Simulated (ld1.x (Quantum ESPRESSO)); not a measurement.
**americium (Am) TM: all-electron and pseudo phase curves**

ld1.x (Quantum ESPRESSO) 7.5 input, shortened:

```
&input
   title='Am', zed=95., rel=1, dft='PBE', iswitch=3,
   config='[Rn] 5f7 6d1 7s1 7p0'
 /
 &inputp
   pseudotype=2, tm=.true., lloc=2,
   nlcc=.true., new_core_ps=.true., rcore=1.10
 /
3
6S  1  0   2.00   0.00  2.15  2.15  0.0
6P  2  1   6.00   0.00  1.60  1.60  0.0
6D  3  2   1.00   0.00  2.80  2.80  0.0
 &test
   configts(1)='6s2 6p6 6d1 7s1 7p0'
 /
```

Occupied shells without a wave of their own: 7s. They enter only through the test configuration that unscreens the potential, and ld1.x also counts them in the model core charge.

The phase is arctan(r·u′/u) with u = r·R(r), unwrapped; energies in Ry, scanned from -6 to 5 Ry. A pole is an energy at which the radial function vanishes at the test radius. The pseudo phase is shifted by a multiple of π to meet the all-electron one at the reference energy, and phase errors are pseudo minus all-electron; the curves can meet again beyond the range given. Levels narrower than the energy grid can be missing from the lists of poles.

```json
{"channel": "s", "radius (bohr)": "3.05", "reference energy (Ry)": "-3.70", "poles, all-electron": "-3.67, 2.25", "poles, pseudo": "-3.67, 1.18", "unbroken range about the reference energy with phases within 0.05 rad": "below -1.0", "phase error 1 Ry above the reference energy (rad)": "-0.002"}
{"channel": "p", "radius (bohr)": "3.05", "reference energy (Ry)": "-1.65", "poles, all-electron": "-1.46, 4.05", "poles, pseudo": "-1.46, 3.49", "unbroken range about the reference energy with phases within 0.05 rad": "below 0.6", "phase error 1 Ry above the reference energy (rad)": "-0.003"}
{"channel": "d", "radius (bohr)": "3.05", "reference energy (Ry)": "-0.07", "poles, all-electron": "0.94", "poles, pseudo": "0.93", "unbroken range about the reference energy with phases within 0.05 rad": "below 2.5", "phase error 1 Ry above the reference energy (rad)": "-0.003"}
```

The potential misses its own reference levels by up to 0.8 eV. ld1.x takes every shell without a wave as core, so the model core holds the 7s electrons as well and exchange and correlation see them twice. This cancels in the reference configuration, but the file is broken for other ones, and its errors say nothing about a proper core correction.

Phases in the s channel:

```
E (Ry)  all-electron  pseudo
 -6.00         1.423   1.423
 -5.74         1.419   1.419
 -5.48         1.414   1.414
 -5.22         1.409   1.409
 -4.96         1.402   1.402
 -4.70         1.394   1.394
 -4.44         1.384   1.383
 -4.18         1.367   1.366
 -3.92         1.318   1.317
 -3.66        -1.589  -1.589
 -3.40        -1.729  -1.730
 -3.14        -1.756  -1.757
 -2.88        -1.775  -1.776
 -2.62        -1.792  -1.794
 -2.36        -1.811  -1.814
 -2.10        -1.832  -1.837
 -1.84        -1.859  -1.866
 -1.58        -1.892  -1.904
 -1.32        -1.937  -1.958
 -1.06        -2.001  -2.041
 -0.80        -2.100  -2.186
 -0.54        -2.270  -2.487
 -0.28        -2.602  -3.168
 -0.02        -3.222  -3.955
  0.24        -3.867  -4.334
  0.50        -4.222  -4.510
  0.76        -4.403  -4.611
  1.02        -4.508  -4.679
  1.28        -4.577  -4.733
  1.54        -4.625  -4.780
  1.80        -4.663  -4.828
  2.06        -4.693  -4.883
  2.32        -4.719  -4.958
  2.58        -4.742  -5.077
  2.84        -4.764  -5.323
  3.10        -4.785  -5.992
  3.36        -4.807  -6.986
  3.62        -4.831  -7.406
  3.88        -4.858  -7.574
  4.14        -4.890  -7.662
  4.40        -4.931  -7.717
  4.66        -4.985  -7.756
  4.92        -5.066  -7.785
```

Time and hardware: the run behind this took 2.8 s of wall time on one thread (processor not recorded).
